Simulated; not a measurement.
Results of a calculation; reference values are marked as such.
Rn, configuration [Hg] 6p5 5f1 (not the ground configuration).

Level of theory: Dirac Kohn-Sham, PBE, spin-unpolarised, spherical densities, finite nucleus; open shells fill j = l - 1/2 first; Fermi nuclear charge, rms radius 5.6915 fm (a radial shooting solver on a logarithmic mesh with Libxc functionals).

Energy parts (eV):
total: -642505.19
kinetic: 761094.56
electron-nucleus: -1636198.25
Hartree: 244136.26
exchange-correlation: -11537.75

Orbitals (lengths in bohr, moments of r in powers of bohr):
| orbital | occ. | eigenvalue (eV) | <1/r> | <r^4> | small-component weight |
|---|---|---|---|---|---|
| 1s1/2 | 2 | -98362.52 | 109.2 | 2.787e-07 | 1.09e-01 |
| 2s1/2 | 2 | -17901.44 | 27.24 | 0.00003909 | 2.53e-02 |
| 2p1/2 | 2 | -17233.43 | 27.20 | 0.00002275 | 2.55e-02 |
| 2p3/2 | 4 | -14482.99 | 21.08 | 0.00003891 | 2.21e-02 |
| 3s1/2 | 2 | -4395.112 | 9.968 | 0.001400 | 8.60e-03 |
| 3p1/2 | 2 | -4089.810 | 9.882 | 0.001201 | 8.56e-03 |
| 3p3/2 | 4 | -3467.750 | 8.274 | 0.001780 | 7.57e-03 |
| 3d3/2 | 4 | -2968.589 | 8.175 | 0.001149 | 7.46e-03 |
| 3d5/2 | 6 | -2838.338 | 7.830 | 0.001290 | 7.20e-03 |
| 4s1/2 | 2 | -1053.076 | 4.253 | 0.02968 | 3.03e-03 |
| 4p1/2 | 2 | -918.0794 | 4.144 | 0.03081 | 2.93e-03 |
| 4p3/2 | 4 | -761.7277 | 3.590 | 0.04452 | 2.55e-03 |
| 4d3/2 | 4 | -542.3985 | 3.400 | 0.04927 | 2.34e-03 |
| 4d5/2 | 6 | -513.2649 | 3.279 | 0.05479 | 2.25e-03 |
| 4f5/2 | 6 | -226.9989 | 2.975 | 0.07013 | 1.90e-03 |
| 4f7/2 | 8 | -219.9580 | 2.929 | 0.07408 | 1.86e-03 |
| 5s1/2 | 2 | -207.8878 | 1.821 | 0.6244 | 8.82e-04 |
| 5p1/2 | 2 | -158.9267 | 1.704 | 0.7967 | 7.93e-04 |
| 5p3/2 | 4 | -126.2563 | 1.501 | 1.186 | 6.69e-04 |
| 5d3/2 | 4 | -55.9449 | 1.249 | 2.595 | 4.82e-04 |
| 5d5/2 | 6 | -51.5214 | 1.204 | 2.970 | 4.55e-04 |
| 6s1/2 | 2 | -28.6302 | 0.7078 | 21.52 | 1.73e-04 |
| 6p1/2 | 2 | -16.9256 | 0.5987 | 42.84 | 1.24e-04 |
| 6p3/2 | 3 | -12.9934 | 0.5203 | 71.60 | 9.56e-05 |
| 5f5/2 | 1 | -0.4313 | 0.06482 | 139800 | 9.26e-07 |
| 5f7/2 | 0 | -0.4313 | 0.06480 | 139800 | 9.24e-07 |

The highest occupied level is 5f5/2 at -0.431 eV. Summed over all electrons, <r^2> = 384.7 bohr^2, which gives a Langevin (diamagnetic) susceptibility term of -305 x 10^-6 cm^3/mol. The density falls to 0.001 e/bohr^3 at r = 4.27 bohr.

The calculation behind this took 0.25 s of wall time on one thread (processor not recorded).
